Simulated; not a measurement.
Species: Np90+. Configuration: [He] 2s1 (the NIST ground configuration). Calculated with a radial shooting solver on a logarithmic mesh with Libxc functionals: Dirac Kohn-Sham, PBE, spin-unpolarised, spherical densities, point nucleus.

Normalised radial functions P(r) = r R(r) (large component), r in bohr:

```
   r/bohr * 1s1/2, o 2s1/2 (the largest magnitude, 7.07, reaches the edge; | marks zero, & curves that meet)
 0.001029                             |    o     *
 0.001237                             |    o       *
 0.001499                             |     o       *
 0.001802                             |      o        *
 0.002165                             |      o          *
 0.002603                             |       o           *
 0.003129                             |        o           *
 0.003791                             |        o             *
 0.004557                             |        o               *
 0.005477                             |        o                *
 0.006584                             |        o                 *
 0.007914                             |       o                  *
 0.009589                             |      o                   *
  0.01153                             |    o                   *
  0.01385                             |  o                    *
  0.01665                             o                    *
  0.02018                         o   |                *
  0.02426                     o       |             *
  0.02916                 o           |         *
  0.03505              o              |      *
  0.04212            o                |   *
  0.05104            o                | *
  0.06135              o              |*
  0.07375                 o           *
  0.08864                     o       *
   0.1066                        o    *
   0.1291                           o *
   0.1552                            o*
   0.1865                             &
```

1s1/2: eigenvalue -132363 eV, 0 radial nodes, <r> = 0.0134 bohr, 90 % of the charge inside 0.0248 bohr. 2s1/2: eigenvalue -33635 eV, 1 radial node at r = 0.0162 bohr, <r> = 0.0534 bohr, 90 % of the charge inside 0.0842 bohr.

Run time: the run behind this needed 0.02 s on one thread (processor not recorded).
